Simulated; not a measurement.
`OC[BH][AlH2]` + `NCN` → `NC[NH][AlH2]` + `BCO`  (cleavage of the Al–B bond)

Calculated with an electronic-structure code (gas phase, PBE0-D4/def2-TZVP geometries, no zero-point term in ΔE). CBS: MP2 limit from def2 TZ/QZ plus the TZ coupled-cluster correction, frozen cores. One conformer a species, not always the lowest. Close contacts that the SMILES don't draw, and that count in the energies: O···B 1.68 Å in `BCO`.

`OC[BH][AlH2]`:

```xyz
10

O     1.924    1.188   -0.605
C     0.795    0.750    0.125
B    -0.009   -0.389   -0.557
Al   -1.756   -1.298    0.246
H     2.360    1.888   -0.113
H     1.076    0.397    1.136
H     0.088    1.579    0.318
H     0.397   -0.776   -1.622
H    -1.665   -2.598    1.164
H    -3.211   -0.741   -0.094
```

`NCN`:

Cartesian coordinates in Å:
```
N 0.765 -0.845 0.706
C 0.344 -0.004 -0.384
N -0.799 0.844 -0.062
H 0.839 -0.290 1.551
H 0.083 -1.572 0.885
H 0.177 -0.658 -1.251
H 1.171 0.663 -0.646
H -0.925 1.563 -0.765
H -1.654 0.301 -0.033
```

`NC[NH][AlH2]`:

Z-matrix (Å, degrees):
```
C
N 1 1.438
N 1 1.452 2 110.6
H 1 1.101 2 107.5 3 -125.1
H 1 1.099 2 111.4 3 118.4
Al 2 1.770 1 128.5 3 123.3
H 2 1.012 1 110.5 3 -54.5
H 3 1.013 1 111.0 2 172.2
H 3 1.013 1 110.3 2 -68.2
H 6 1.585 2 117.4 1 -0.7
H 6 1.583 2 117.8 1 179.5
```

`BCO`:

```xyz
8

B     0.760   -0.227   -0.416
C    -0.771   -0.062   -0.232
O     0.035    0.794    0.697
H     1.336    0.422   -1.236
H     1.311   -1.125    0.157
H    -1.376   -0.776    0.321
H    -1.363    0.601   -0.853
H     0.068    0.372    1.562
```

| level | ΔE (eV) |
| --- | --- |
| MP2/def2-TZVPP | -1.57 |
| SCS-MP2/def2-QZVPP | -1.48 |

Problem. What does CCSD(T)/CBS give? (Estimate.)

Solution. The program gave: -1.38 eV. The listed levels differ from it by -0.19, -0.10 eV.

Largest T1 diagnostic among the species: 0.012.

In def2-TZVPP, CCSD(T) changes the Hartree–Fock value by −0.32 eV (the triples alone add −0.06 eV) and MP2 changes it by −0.47 eV. At CCSD(T), def2-SVP lies −0.13 eV from the extrapolated value and def2-TZVPP −0.04 eV. The D4 term adds −0.03 eV with B3LYP and −0.02 eV with PBE0; it sums over pairs of atoms, weighted by their polarisabilities, and B3LYP, whose exchange is more repulsive, gets the larger term.

B3LYP here is the variant with VWN-RPA as its local correlation; programs differ in this.

CCSD(T)/CBS has its own doubt, a few kJ/mol and more with outer-core shells, so smaller differences from it don't rank the levels.

Wall-clock times of runs on species here (8 to 11 atoms): CCSD(T)/def2-SVP single point (4 runs), 1.1 to 4.5 s each; PBE0-D4/def2-TZVPP single point (4 runs), 1.6 to 4.1 s each; MP2/def2-QZVPP single point (4 runs), 10 to 30 s each; PBE0-D4/def2-TZVP relaxation (4 runs), 14 s to 1.7 min each; CCSD(T)/def2-TZVPP single point (4 runs), 20 s to 8.6 min each; PBE0-D4/def2-TZVP vibrational analysis (4 runs), 49 s to 3.2 min each. They ran on 2 threads of Arm Neoverse V1 or Arm Neoverse V2. The hosts were shared, and the program was a development build.
